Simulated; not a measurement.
Values are calculated unless marked as measured or tabulated.
All-electron atom: neutral berkelium in [Rn] 5f9 7s2 (the NIST ground configuration).

Code: a radial shooting solver on a logarithmic mesh with Libxc functionals. Model: Dirac Kohn-Sham, PBEsol, spin-unpolarised, spherical densities, point nucleus; open shells fill j = l - 1/2 first.

Energy parts (hartree):
| part | energy |
|---|---|
| total | -32221.5596 |
| kinetic | 40860.1260 |
| electron-nucleus | -84486.8390 |
| Hartree | 11926.6726 |
| exchange-correlation | -521.5192 |

Orbitals (lengths in bohr, moments of r in powers of bohr; <r^-3> diverges for s and p1/2):
| orbital | occ. | eigenvalue (hartree) | <r^-3> | small-component weight |
|---|---|---|---|---|
| 1s1/2 | 2 | -4849.730 | - | 1.45e-01 |
| 2s1/2 | 2 | -924.3081 | - | 3.45e-02 |
| 2p1/2 | 2 | -892.4068 | - | 3.46e-02 |
| 2p3/2 | 4 | -708.6603 | 42890 | 2.86e-02 |
| 3s1/2 | 2 | -237.1585 | - | 1.19e-02 |
| 3p1/2 | 2 | -222.7274 | - | 1.19e-02 |
| 3p3/2 | 4 | -179.7971 | 10890 | 1.01e-02 |
| 3d3/2 | 4 | -157.5708 | 1949 | 9.98e-03 |
| 3d5/2 | 6 | -149.1458 | 1451 | 9.55e-03 |
| 4s1/2 | 2 | -62.20266 | - | 4.42e-03 |
| 4p1/2 | 2 | -55.61644 | - | 4.31e-03 |
| 4p3/2 | 4 | -44.12294 | 2958 | 3.62e-03 |
| 4d3/2 | 4 | -33.83530 | 502.9 | 3.41e-03 |
| 4d5/2 | 6 | -31.76545 | 363.7 | 3.25e-03 |
| 4f5/2 | 6 | -18.21022 | 92.79 | 2.91e-03 |
| 4f7/2 | 8 | -17.64706 | 86.20 | 2.84e-03 |
| 5s1/2 | 2 | -14.08392 | - | 1.50e-03 |
| 5p1/2 | 2 | -11.42867 | - | 1.39e-03 |
| 5p3/2 | 4 | -8.53267 | 741.2 | 1.14e-03 |
| 5d3/2 | 4 | -4.68068 | 106.6 | 9.31e-04 |
| 5d5/2 | 6 | -4.25079 | 75.69 | 8.76e-04 |
| 6s1/2 | 2 | -1.98657 | - | 3.59e-04 |
| 6p1/2 | 2 | -1.21327 | - | 2.83e-04 |
| 6p3/2 | 4 | -0.76869 | 105.1 | 1.99e-04 |
| 5f5/2 | 6 | -0.14960 | 9.285 | 4.25e-04 |
| 7s1/2 | 2 | -0.14612 | - | 3.52e-05 |
| 5f7/2 | 3 | -0.09666 | 8.233 | 3.98e-04 |

The highest occupied level is 5f7/2 at -2.630 eV. The density falls to 0.001 e/bohr^3 at r = 5.11 bohr. For comparison, the ionisation energy in NIST's Atomic Spectra Database is 6.198 eV (measured). In exact Kohn-Sham theory the highest level is minus the ionisation energy, but local and semilocal functionals leave it too shallow, through self-interaction and a potential that decays too fast; potentials with the right tail come closer. Summed over all electrons, <r^2> = 92.35 bohr^2, which gives a Langevin (diamagnetic) susceptibility term of -73.1 x 10^-6 cm^3/mol.

Beside tabulated values, note that spin-unpolarised runs miss the spin-polarisation part of the exchange energy of open shells.

Time and hardware: the run behind this took 0.31 s (wall time) on one thread (processor not recorded).
